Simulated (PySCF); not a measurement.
Problem. What does the PBE0/def2-SV(P) structure of `N#Cc1ccccc1Cl` look like in three dimensions?

Solution. 
```xyz
13
C7H4ClN angstrom
N      3.3819    1.3710   -0.0677
C      2.2822    1.0079   -0.0188
C      0.9097    0.6077    0.0433
C     -0.0989    1.5834    0.0925
C     -1.4368    1.2124    0.1555
C     -1.7810   -0.1402    0.1696
C     -0.7936   -1.1215    0.1210
C      0.5486   -0.7521    0.0581
Cl     1.7660   -1.9687    0.0002
H      0.1886    2.6374    0.0811
H     -2.2136    1.9805    0.1944
H     -2.8320   -0.4390    0.2196
H     -1.0526   -2.1825    0.1318
```

Orientation and origin are arbitrary. Atoms count from 1 in this order. The 6-membered ring C3–C4–C5–C6–C7–C8 has internal angles of 119.1° to 120.5°; it is planar, 0.00 Å rms from its mean plane, widest ring torsion 0°. The C–C distances run from 1.390 Å (C4–C5, aromatic) to 1.431 Å (C2–C3, drawn single), a spread of 0.041 Å. The 9 heavy atoms lie in one plane (0.001 Å rms).

Bonds between heavy atoms (Å): N1≡C2 1.159, C2–C3 1.431, C3–C4 1.404, C4–C5 1.390, C5–C6 1.396, C6–C7 1.393, C7–C8 1.393, C8–Cl9 1.722, C3–C8 1.407.

Computed with PySCF 2.14.0, PBE0/def2-SV(P) geometry optimisation, gas phase.

Point group: Cs (tolerance 0.08 Å). Stationary, but not proved a minimum.

The PBE0/def2-SV(P) geometry optimisation behind this (13 atoms in its input) took 31 s of wall time on one thread of Intel Xeon Platinum 8581C, with a peak memory of 0.63 GiB. The host was shared, so the time is rough.
